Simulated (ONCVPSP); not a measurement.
# What one change does to a pseudopotential (Po, ONCV)

| Quantity | Value |
| --- | --- |
| Element | polonium |
| Generator | ONCVPSP 4.0.1 |
| Type | optimised norm-conserving Vanderbilt (ONCV) |
| Functional | PW91 |
| Relativity | scalar-relativistic |
| Frozen core | [Xe] 4f14 |
| Valence charge | 16 |
| Reference configuration | 5d10 6s2 6p4 |
| Partial waves | 6s: rc 1.60 bohr, ncon 4, nbas 9, qcut 3.5 1/bohr, 2 projectors, debl 2 Ha; 6p: rc 2.45 bohr, ncon 3, nbas 6, qcut 3.8 1/bohr, 2 projectors, debl 0.6 Ha; 5d: rc 1.15 bohr, ncon 3, nbas 7, qcut 8.2 1/bohr, local; f scattering state at 0.25 Ha: rc 2.40 bohr, ncon 4, nbas 7, qcut 4.1 1/bohr, 1 projector |
| Local potential | the d channel |
| Core correction | Teter function, fcfact 5.5, rcfact 1.8 |

Change: all radii but the core radius scaled by about 1.31 (s 2.08, p 3.20, d 1.50, f 3.14 bohr).

Cutoffs: the cutoffs (Ha) at which the residual kinetic energy of the hardest occupied pseudo-wave falls to 1 and 0.1 mHa per electron; they do not see the model core or the augmentation charge, which bear on the density cutoff. Errors are all-electron minus pseudo energies relative to the spin-unpolarised reference configuration.

Q: Predict the effect on cutoff, ghosts and configuration errors.

A: The potential gets softer (27 Ha and 84 Ha → 27 Ha and 50 Ha); both files keep a bound ghost (f, s); the lowest positive-energy flag moves from p at 16.1 eV to p at 7.0 eV; of the 4 tests that both files solve, the error grows in 4 and shrinks in 0 by more than 15 % and 0.3 meV (median size 25.8 → 42.1 meV). A larger radius leaves more room for a smooth pseudo-wave, so fewer plane waves are needed. More of the atom is replaced by a form fitted at one configuration, so other configurations suffer.

```tsv
quantity	base	changed
cutoff, loose	27 Ha	27 Ha
cutoff, tight	84 Ha	50 Ha
loose cutoff by channel	s 15 Ha, p 5.4 Ha, d 27 Ha	s 11 Ha, p 2.8 Ha, d 27 Ha
bound ghosts	s, f	s, f
GHOST(+) flags under 300 eV	p at 16.1 eV	p at 7.0 eV
error for 5d10 6s2 6p3, meV [ΔE 9.27 eV]	-8.0	-12
error for 5d10 6s2 6p2, meV [ΔE 26.34 eV]	-44	-72
error for 5d10 6s2 6p1, meV [ΔE 51.94 eV]	-154	-253
error for 5d10 6s2 6p3.5, meV [ΔE 3.71 eV]	-2.2	-3.1
rms error of d²Exc/dni dnj with the model core, mHa	2.98	3.05
```

Base: The cutoffs count occupied waves only; projector 2 of the s channel, the hardest unoccupied one, needs 107 Ha at the loose tolerance. A true bound ghost makes a file unfit for plane-wave use even where its test errors are small: the radial tests pick states by their node count and pass the ghost by.

Two timed runs behind this took 3.8 s of wall time each, on one thread (processor not recorded).
